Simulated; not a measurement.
The gradient vanishes at this geometry of SeCl2.

```xyz
3

Se     0.0000     0.0000     0.0000
Cl     0.0000     0.0000     2.2962
Cl     0.0000     0.0000    -2.2962
```
Charge 0, spin multiplicity 1.

Task: Is this stationary point a minimum or a saddle point for PBE/def2-TZVP, restricted? Give the evidence from the Hessian.

Result: First-order saddle, 178i cm⁻¹. Harmonic wavenumbers (cm⁻¹): 178i, 145, 300, 308. The two bends (178i and 145) would be degenerate in a cylindrically symmetric electronic state; their splitting shows that the restricted solution breaks that symmetry at the linear geometry, and the count of one imaginary mode belongs to this solution. The lowest imaginary mode moves mainly Cl2, Cl3, Se1. Stepping along it and relaxing lowers the energy by 38.3 kcal/mol: the bonds are kept, in a shape that is bent, 103° (that point against this one: Cl–Se 2.18 against 2.30 Å; sorted bond angles differing by up to 77°), and the point group is then C2v (minimum).
